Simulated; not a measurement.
# Nudged elastic band run: CH7BO2

input.yaml

```yaml
crystal:
  periodic: [false, false, false]
  atoms:
    - { symbol: B, position_ang: [0.049296, -0.0771, 0.426983] }
    - { symbol: O, position_ang: [-0.810767, -0.968684, 1.102589] }
    - { symbol: H, position_ang: [-1.690574, -0.95915, 0.679684] }
    - { symbol: H, position_ang: [1.222014, -0.202807, 0.723836] }
    - { symbol: H, position_ang: [-0.256471, 0.35976, -0.665012] }
    - { symbol: O, position_ang: [-0.307626, 1.530954, 1.465982] }
    - { symbol: C, position_ang: [0.847362, 2.374422, 1.694113] }
    - { symbol: H, position_ang: [1.714165, 1.784983, 2.04148] }
    - { symbol: H, position_ang: [1.086348, 2.828401, 0.721751] }
    - { symbol: H, position_ang: [0.598251, 3.166908, 2.420954] }
    - { symbol: H, position_ang: [-0.512098, 1.045813, 2.29544] }
basis:
  gaussian: { orbitals: "6-31G*" }
hamiltonian:
  xc: revpbe
  dispersion: d4
neb:
  order_check: false
  images: 7
  f_tol: 0.05
  max_iterations: 60
  final_atoms:
    - { symbol: B, position_ang: [0.27731577, 0.45724102, 0.27422285] }
    - { symbol: O, position_ang: [-0.96661348, -0.477884, 1.81013333] }
    - { symbol: H, position_ang: [-1.45565069, -1.09922929, 1.23124471] }
    - { symbol: H, position_ang: [1.28954465, -0.14581863, 0.55801913] }
    - { symbol: H, position_ang: [-0.44846012, 0.09847851, -0.6306747] }
    - { symbol: O, position_ang: [0.10735647, 1.7752283, 0.6548766] }
    - { symbol: C, position_ang: [0.99865512, 2.36403588, 1.60724025] }
    - { symbol: H, position_ang: [1.86191255, 1.70654075, 1.82173608] }
    - { symbol: H, position_ang: [1.36260373, 3.32690167, 1.20421985] }
    - { symbol: H, position_ang: [0.45642057, 2.5625245, 2.55161012] }
    - { symbol: H, position_ang: [-1.54318457, 0.31548129, 1.82517177] }
  initial_path:
    images:
      - { positions_ang: [[0.049296, -0.0771, 0.426983], [-0.810767, -0.968684, 1.102589], [-1.690574, -0.95915, 0.679684], [1.222014, -0.202807, 0.723836], [-0.256471, 0.35976, -0.665012], [-0.307626, 1.530954, 1.465982], [0.847362, 2.374422, 1.694113], [1.714165, 1.784983, 2.04148], [1.086348, 2.828401, 0.721751], [0.598251, 3.166908, 2.420954], [-0.512098, 1.045813, 2.29544]] }
      - { positions_ang: [[0.07694102, -0.07883713, 0.33583729], [-0.66573749, -0.70712356, 1.26966689], [-1.57219096, -0.74187665, 0.98690025], [1.23916948, -0.20958783, 0.47330958], [-0.36906215, 0.25796136, -0.68678631], [-0.15871264, 1.53982466, 1.22224332], [0.77114246, 2.293348, 1.72099094], [1.43735843, 1.63746261, 2.15767841], [1.1900824, 2.77361573, 0.99396184], [0.37828968, 3.0564147, 2.34422813], [-0.38738022, 1.06229811, 2.08976964]] }
      - { positions_ang: [[0.10458604, -0.08057426, 0.24469159], [-0.52070798, -0.44556312, 1.43674479], [-1.45380793, -0.52460331, 1.29411651], [1.25632495, -0.21636867, 0.22278317], [-0.48165329, 0.15616271, -0.70856061], [-0.00979929, 1.54869532, 0.97850463], [0.69492291, 2.21227399, 1.74786888], [1.16055186, 1.48994222, 2.27387683], [1.29381681, 2.71883047, 1.26617268], [0.15832836, 2.9459214, 2.26750226], [-0.26266244, 1.07878323, 1.88409928]] }
      - { positions_ang: [[0.13223105, -0.08231138, 0.15354588], [-0.37567847, -0.18400267, 1.60382268], [-1.33542489, -0.30732996, 1.60133276], [1.27348043, -0.2231495, -0.02774325], [-0.59424444, 0.05436407, -0.73033492], [0.13911407, 1.55756598, 0.73476595], [0.61870337, 2.13119999, 1.77474683], [0.88374529, 1.34242183, 2.39007524], [1.39755121, 2.6640452, 1.53838351], [-0.06163296, 2.83542811, 2.19077639], [-0.13794466, 1.09526834, 1.67842892]] }
      - { positions_ang: [[0.15987607, -0.08404851, 0.06240018], [-0.23064896, 0.07755777, 1.77090058], [-1.21704186, -0.09005661, 1.90854902], [1.2906359, -0.22993034, -0.27826966], [-0.70683559, -0.04743457, -0.75210923], [0.28802743, 1.56643664, 0.49102726], [0.54248383, 2.05012599, 1.80162477], [0.60693873, 1.19490144, 2.50627366], [1.50128561, 2.60925993, 1.81059435], [-0.28159428, 2.72493481, 2.11405052], [-0.01322688, 1.11175345, 1.47275856]] }
      - { positions_ang: [[0.18923599, 0.05127387, 0.11535585], [-0.41464009, -0.06130267, 1.78070877], [-1.27669407, -0.34234978, 1.73922294], [1.29036309, -0.20890241, -0.06919747], [-0.64224172, -0.0109563, -0.72175059], [0.24285969, 1.61863456, 0.5319896], [0.65652665, 2.12860346, 1.75302864], [0.92068218, 1.32281127, 2.33513926], [1.46661514, 2.78867037, 1.65900073], [-0.09709057, 2.68433223, 2.22344042], [-0.3957163, 0.91268541, 1.56086186]] }
      - { positions_ang: [[0.21859592, 0.18659625, 0.16831151], [-0.59863122, -0.20016312, 1.79051695], [-1.33634627, -0.59464295, 1.56989687], [1.29009028, -0.18787448, 0.13987473], [-0.57764786, 0.02552197, -0.69139196], [0.19769195, 1.67083247, 0.57295193], [0.77056947, 2.20708093, 1.70443251], [1.23442564, 1.45072109, 2.16400487], [1.43194467, 2.9680808, 1.5074071], [0.08741314, 2.64372966, 2.33283032], [-0.77820573, 0.71361737, 1.64896516]] }
      - { positions_ang: [[0.24795584, 0.32191864, 0.22126718], [-0.78262235, -0.33902356, 1.80032514], [-1.39599848, -0.84693612, 1.40057079], [1.28981747, -0.16684656, 0.34894693], [-0.51305399, 0.06200024, -0.66103333], [0.15252421, 1.72303039, 0.61391427], [0.8846123, 2.2855584, 1.65583638], [1.5481691, 1.57863092, 1.99287048], [1.3972742, 3.14749124, 1.35581348], [0.27191685, 2.60312708, 2.44222022], [-1.16069515, 0.51454933, 1.73706846]] }
      - { positions_ang: [[0.27731577, 0.45724102, 0.27422285], [-0.96661348, -0.477884, 1.81013333], [-1.45565069, -1.09922929, 1.23124471], [1.28954465, -0.14581863, 0.55801913], [-0.44846012, 0.09847851, -0.6306747], [0.10735647, 1.7752283, 0.6548766], [0.99865512, 2.36403588, 1.60724025], [1.86191255, 1.70654075, 1.82173608], [1.36260373, 3.32690167, 1.20421985], [0.45642057, 2.5625245, 2.55161012], [-1.54318457, 0.31548129, 1.82517177]] }
```

Command:

```bash
$ dft run input.yaml --threads 1 --pin off --max-ram 2048MiB --backend cpu --events-out ev --progress --plain --runs-dir out
```

Output, in part (warnings, iteration lines, the closing report on the highest movable image, with atoms numbered from 0):

```
NEB end point (image 0): max|allowed force component| = 1.303e-2 eV/Å (the criterion of neb.relax_end_points is 1.000e-2)
NEB end point (image 8): max|allowed force component| = 2.634e-2 eV/Å (the criterion of neb.relax_end_points is 1.000e-2)
NEB iter   1: max|band force component| = 9.037e0 eV/Å  barrier→ = 6.3787 eV  barrier← = 6.3674 eV  Δτ_max = 0.2000 Å  (235 SCF iters)
NEB iter   2: max|band force component| = 3.286e0 eV/Å  barrier→ = 3.1839 eV  barrier← = 3.1726 eV  Δτ_max = 0.2000 Å  (234 SCF iters)
NEB iter   3: max|band force component| = 2.281e0 eV/Å  barrier→ = 2.0613 eV  barrier← = 2.0500 eV  Δτ_max = 0.1970 Å  (213 SCF iters)
NEB iter   4: max|band force component| = 1.662e0 eV/Å  barrier→ = 1.3245 eV  barrier← = 1.3132 eV  Δτ_max = 0.2000 Å  (212 SCF iters)
NEB iter   5: max|band force component| = 9.053e-1 eV/Å  barrier→ = 0.7860 eV  barrier← = 0.7747 eV  Δτ_max = 0.1884 Å  (209 SCF iters)
NEB iter   6: max|band force component| = 2.061e0 eV/Å  barrier→ = 1.0102 eV  barrier← = 0.9989 eV  Δτ_max = 0.0902 Å  (205 SCF iters)
NEB iter   7: max|band force component| = 1.020e0 eV/Å  barrier→ = 0.6558 eV  barrier← = 0.6445 eV  Δτ_max = 0.1803 Å  (201 SCF iters)
NEB iter   8: max|band force component| = 1.180e0 eV/Å  barrier→ = 0.6274 eV  barrier← = 0.6161 eV  Δτ_max = 0.0904 Å  (205 SCF iters)
NEB iter   9: max|band force component| = 5.727e-1 eV/Å  barrier→ = 0.3973 eV  barrier← = 0.3860 eV  Δτ_max = 0.1799 Å  (205 SCF iters)
NEB iter  10: max|band force component| = 2.127e0 eV/Å  barrier→ = 0.3135 eV  barrier← = 0.3022 eV  Δτ_max = 0.0898 Å  (201 SCF iters)
NEB iter  11: max|band force component| = 6.167e-1 eV/Å  barrier→ = 0.2657 eV  barrier← = 0.2544 eV  CI = image 4  Δτ_max = 0.1809 Å  (203 SCF iters)
NEB iter  12: max|band force component| = 1.029e0 eV/Å  barrier→ = 0.4910 eV  barrier← = 0.4798 eV  CI = image 4  Δτ_max = 0.0905 Å  (205 SCF iters)
NEB iter  13: max|band force component| = 1.351e0 eV/Å  barrier→ = 0.5142 eV  barrier← = 0.5030 eV  CI = image 4  Δτ_max = 0.0449 Å  (196 SCF iters)
NEB iter  14: max|band force component| = 5.438e-1 eV/Å  barrier→ = 0.4514 eV  barrier← = 0.4401 eV  CI = image 4  Δτ_max = 0.0491 Å  (198 SCF iters)
NEB iter  15: max|band force component| = 1.336e-1 eV/Å  barrier→ = 0.4456 eV  barrier← = 0.4344 eV  CI = image 4  Δτ_max = 0.0118 Å  (199 SCF iters)
NEB iter  16: max|band force component| = 4.097e-2 eV/Å  barrier→ = 0.4448 eV  barrier← = 0.4335 eV  CI = image 4  Δτ_max = 0.0000 Å  (374 SCF iters)
Total energy: -5919.76686178 eV, -217.5474196084 hartree
Atom 0 at     0.161509     0.217490     0.366991 Å, force    -0.002983     0.000628    -0.017823 eV/Å
Atom 1 at    -0.720134    -0.526166     1.478348 Å, force    -0.027615    -0.011162     0.006329 eV/Å
Atom 2 at    -1.555376    -0.827290     1.062668 Å, force     0.024283     0.010060     0.006327 eV/Å
Atom 3 at     1.333427    -0.044574     0.515967 Å, force    -0.004403    -0.002849     0.002131 eV/Å
Atom 4 at    -0.339127     0.111798    -0.731680 Å, force     0.002173     0.001502     0.002364 eV/Å
Atom 5 at    -0.226394     1.598373     1.022102 Å, force     0.038128    -0.016646     0.041968 eV/Å
Atom 6 at     0.822877     2.278683     1.745327 Å, force    -0.019536    -0.003982    -0.019519 eV/Å
Atom 7 at     1.324872     1.604026     2.462957 Å, force     0.004881    -0.000379    -0.003468 eV/Å
Atom 8 at     1.567785     2.650845     1.023950 Å, force    -0.002345     0.010930    -0.000501 eV/Å
Atom 9 at     0.371904     3.130075     2.280908 Å, force    -0.003901    -0.001457     0.002505 eV/Å
Atom 10 at    -0.801444     0.690239     1.680261 Å, force    -0.008682     0.013354    -0.020315 eV/Å
Dipole moment:    -0.228345     0.162837     0.292670 e Å
```

The run converged. A vibrational analysis at the climbing image gives one clearly imaginary mode, 1043i cm⁻¹: a first-order saddle point. The orbitals stay closed-shell, which can raise the energy where a bond breaks towards radicals; this wasn't checked here.

Final band (atoms are numbered from 1 in the order of the input):

```tsv
image	path coordinate (Å)	energy (eV)	B1–O2 (Å)	O6–H11 (Å)	B1–O6 (Å)
0	0.00	0.00	1.41	0.98	1.95
1	0.45	0.00	1.42	0.98	1.94
2	0.91	0.01	1.42	0.99	1.91
3	1.36	0.11	1.47	1.01	1.76
4	1.82	0.44	1.60	1.26	1.58
5	2.44	0.08	1.91	1.94	1.43
6	3.05	0.02	2.14	2.42	1.39
7	3.67	0.02	2.17	2.45	1.39
8	4.29	0.01	2.19	2.49	1.38
```

Run time: 4.4 min on 1 thread of Arm Neoverse V1 (shared host), peak memory 0.12 GiB.
